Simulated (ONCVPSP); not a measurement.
## What one change does to a pseudopotential (Cf (Z = 98), ONCV)

californium, optimised norm-conserving Vanderbilt (ONCV), made with ONCVPSP 4.0.1 (PBEsol, scalar-relativistic). Core [Xe] 4f14 5d10, reference 5f10 6s2 6p6 7s1 7p1. Waves: 6s+7s: rc 2.10 bohr, ncon 3, nbas 7, qcut 4.7 1/bohr, 2 projectors; 6p+7p: rc 2.15 bohr, ncon 4, nbas 7, qcut 5.4 1/bohr, 3 projectors, debl 1.8 Ha; d scattering state at 0.3 Ha: rc 2.10 bohr, ncon 5, nbas 9, qcut 4.7 1/bohr, 2 projectors, debl 2.3 Ha; 5f: rc 1.25 bohr, ncon 5, nbas 10, qcut 12 1/bohr, 1 projector. Local part: polynomial inside 1.15 bohr (lpopt 5, dvloc0 -1 Ha). Core correction: none.

In the d channel the program set the typed energies aside and used 0.050, 2.350 Ha.

All-electron outer shells of the reference configuration (PBEsol, scalar-relativistic, ld1.x):

```tsv
shell	level (eV)	outermost node (bohr)	outermost maximum (bohr)
5d	-128.19	0.39	0.71
6s	-58.24	0.69	1.18
6p	-26.04	0.79	1.44
5f	-5.91	0.38	0.87
7s	-5.09	1.56	3.21
7p	-1.66	2.04	4.90
```

Change: s: qcut 3.3; p: qcut 3.8; d: qcut 3.3; f: qcut 8.5.

Cutoffs: the cutoffs (Ha) at which the residual kinetic energy of the hardest occupied pseudo-wave falls to 1 and 0.1 mHa per electron; they do not see the model core or the augmentation charge, which bear on the density cutoff. Errors are all-electron minus pseudo energies relative to the spin-unpolarised reference configuration.

**Question.** Predict the effect on cutoff, ghosts and configuration errors.

**Answer.** The potential gets harder (64 Ha and 83 Ha → 257 Ha and 283 Ha); both files keep a bound ghost (s); the errors of the 4 common tests hardly move.

| quantity | base | changed |
| --- | --- | --- |
| cutoff, loose | 64 Ha | 257 Ha |
| cutoff, tight | 83 Ha | 283 Ha |
| loose cutoff by channel | s 8.2 Ha, p 11 Ha, f 64 Ha | s 6.0 Ha, p 6.1 Ha, f 257 Ha |
| bound ghosts | s | s |
| GHOST(+) flags under 300 eV | p at 98.3 eV, d at 114.9 eV | d at 115.1 eV, p at 137.6 eV |
| error for 5f10 6s2 6p6 7s2 7p0, meV [ΔE -3.29 eV] | +2.9 | +2.7 |
| error for 5f10 6s2 6p6 7s1 7p0, meV [ΔE 3.32 eV] | -2.3 | -2.3 |
| error for 5f10 6s2 6p6 7s0 7p0, meV [ΔE 15.56 eV] | -9.8 | -9.3 |
| error for 5f10 6s2 6p6 7s0 7p2, meV [ΔE 3.56 eV] | -2.8 | -2.7 |
| s: phases at 2.14 bohr within 0.05 rad from the reference energy up to (Ha; the scan ends near 5) | 4.6 | 3.7 |
| p: phases at 2.19 bohr within 0.05 rad from the reference energy up to (Ha; the scan ends near 5) | to the end of the scan | to the end of the scan |
| d: phases at 2.14 bohr within 0.05 rad from the reference energy up to (Ha; the scan ends near 5) | 3.6 | 3.6 |
| f: phases at 1.27 bohr within 0.05 rad from the reference energy up to (Ha; the scan ends near 5) | to the end of the scan | 4.4 |

 A true bound ghost makes a file unfit for plane-wave use even where its test errors are small: the radial tests pick states by their node count and pass the ghost by.

Cost: two timed runs behind this needed 6.8 s of wall time each, on one thread (processor not recorded).
